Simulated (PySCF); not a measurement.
GaH6O2P, neutral, multiplicity 1.

```xyz
10

Ga     0.4260     0.6001     0.2092
H      1.9750     0.7199    -0.0084
O     -0.4217     0.6436     1.8200
H      0.2098     0.6415     2.5614
O     -0.7246     1.0476    -1.1411
H     -1.6029     1.2397    -0.7623
P     -0.2001    -1.8442    -0.6989
H     -0.0835    -1.8804    -2.1230
H     -1.6237    -1.9560    -0.6370
H      0.0899    -3.2349    -0.4641
```
Charge 0, spin multiplicity 1.

Coordinates come from a PBE-D3(BJ)/def2-SVP optimisation. The structure was generated by enumeration; whether it is a known compound was not checked. The values are those of a single conformer.

All values below come from PySCF with HF/pcSseg-1. Non-relativistic, no solvent.

**Question.** Give the absolute GIAO shielding of each atom: isotropic value and principal components (ppm). (Estimate from the structure and the level; the computed values follow.)

**Answer.** 
```json
[
 {"atom": "Ga1", "σ(iso)": "1693.0", "σ11": "1490.4", "σ22": "1736.2", "σ33": "1852.5", "span": "362.1"},
 {"atom": "H2", "σ(iso)": "27.4", "σ11": "21.3", "σ22": "22.2", "σ33": "38.6", "span": "17.3"},
 {"atom": "O3", "σ(iso)": "324.5", "σ11": "315.3", "σ22": "322.8", "σ33": "335.5", "span": "20.2"},
 {"atom": "H4", "σ(iso)": "30.8", "σ11": "21.8", "σ22": "24.6", "σ33": "45.8", "span": "24.0"},
 {"atom": "O5", "σ(iso)": "315.9", "σ11": "291.0", "σ22": "312.2", "σ33": "344.6", "span": "53.6"},
 {"atom": "H6", "σ(iso)": "30.9", "σ11": "22.5", "σ22": "26.1", "σ33": "44.2", "span": "21.7"},
 {"atom": "P7", "σ(iso)": "548.6", "σ11": "540.4", "σ22": "543.0", "σ33": "562.5", "span": "22.1"},
 {"atom": "H8", "σ(iso)": "28.2", "σ11": "23.6", "σ22": "25.7", "σ33": "35.3", "span": "11.7"},
 {"atom": "H9", "σ(iso)": "28.3", "σ11": "24.0", "σ22": "26.1", "σ33": "34.7", "span": "10.7"},
 {"atom": "H10", "σ(iso)": "28.4", "σ11": "23.9", "σ22": "24.3", "σ33": "36.9", "span": "13.0"}
]
```
